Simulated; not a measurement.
Problem. Charge is removed step by step from the 3s1/2 level of the vanadium ion V+, starting from [Ar] 3d4. Calculated with a radial shooting solver on a logarithmic mesh with Libxc functionals: Dirac Kohn-Sham, PBE, spin-unpolarised, spherical densities, finite nucleus; open shells fill j = l - 1/2 first; Fermi nuclear charge, rms radius 3.6002 fm. At the starting occupation the eigenvalue is -73.127 eV. Estimate the energy to remove one whole electron from this level, the eigenvalue at the end, and how far E(n) bends from a straight line.

Solution. Delta-SCF 80.451 eV; final eigenvalue -88.433 eV; the deviation from the straight line is -1.921 eV at 0.5 electron removed, the largest on the grid computed. Slater's transition state (half an electron removed) gives 80.287 eV. Integrating minus the eigenvalue over the occupation (Janak's theorem) gives 80.451 eV. The mean slope of the eigenvalue, de/dn, is 15.3 eV per electron.

Time and hardware: 9 timed runs behind this needed 0.08 to 0.09 s of wall time each (median 0.08 s), on one thread (processor not recorded).
